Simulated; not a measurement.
The actinium ion Ac52+, configuration [Kr] 4d1 (the NIST ground configuration).

Calculated with a radial shooting solver on a logarithmic mesh with Libxc functionals: scalar-relativistic Kohn-Sham, PBE, spin-polarised, spherical densities, finite nucleus; open shells are filled with parallel spins first (spin-orbit coupling, left out, can overturn this in heavy ions); Fermi nuclear charge, rms radius 5.6697 fm.

Energy parts (hartree):
part                       energy
total                 -23680.8802
kinetic                27770.2416
electron-nucleus      -55620.2516
Hartree                 4501.8271
exchange-correlation    -332.6972

Orbitals (lengths in bohr, moments of r in powers of bohr; r(max) is where P^2 peaks; r(90%) holds 90 % of the orbital's charge):
| orbital | occ. | eigenvalue (hartree) | <r> | <r^4> | r(90%) | r(max) |
|---|---|---|---|---|---|---|
| 1s up | 1 | -4033.657 | 0.01433 | 2.334e-07 | 0.0265 | 0.008618 |
| 1s down | 1 | -4033.656 | 0.01433 | 2.334e-07 | 0.0265 | 0.008618 |
| 2s up | 1 | -827.5709 | 0.06016 | 0.00003232 | 0.0938 | 0.05079 |
| 2s down | 1 | -827.5141 | 0.06016 | 0.00003232 | 0.0938 | 0.05079 |
| 2p up | 3 | -711.7008 | 0.05556 | 0.00002845 | 0.0908 | 0.04301 |
| 2p down | 3 | -711.6526 | 0.05556 | 0.00002845 | 0.0908 | 0.04301 |
| 3s up | 1 | -278.8347 | 0.1534 | 0.001081 | 0.225 | 0.1426 |
| 3s down | 1 | -278.8052 | 0.1534 | 0.001081 | 0.225 | 0.1426 |
| 3p up | 3 | -246.1172 | 0.1561 | 0.001232 | 0.233 | 0.1442 |
| 3p down | 3 | -246.0839 | 0.1561 | 0.001231 | 0.233 | 0.1442 |
| 3d up | 5 | -217.1985 | 0.1412 | 0.0009179 | 0.217 | 0.1173 |
| 3d down | 5 | -217.1494 | 0.1412 | 0.0009172 | 0.217 | 0.1174 |
| 4s up | 1 | -130.9560 | 0.3075 | 0.01569 | 0.435 | 0.3031 |
| 4s down | 1 | -130.7970 | 0.3076 | 0.01570 | 0.435 | 0.3031 |
| 4p up | 3 | -118.8593 | 0.3204 | 0.01894 | 0.457 | 0.3165 |
| 4p down | 3 | -118.7030 | 0.3204 | 0.01896 | 0.457 | 0.3164 |
| 4d up | 1 | -107.3730 | 0.3172 | 0.01922 | 0.461 | 0.3100 |
| 4d down | 0 | -107.2170 | 0.3173 | 0.01925 | 0.461 | 0.3100 |

The highest occupied level is 4d up at -2921.8 eV. The spin density at the nucleus is -32.55 e/bohr^3 (1s -2.74, 2s -27.42, 3s -4.18, 4s 1.80). Spin moment in Bohr magnetons: 1. Summed over all electrons, <r^2> = 1.512 bohr^2, which gives a Langevin (diamagnetic) susceptibility term of -1.2 x 10^-6 cm^3/mol. The density falls to 0.001 e/bohr^3 at r = 0.85 bohr.

The calculation behind this took 0.17 s of wall time on one thread (processor not recorded).
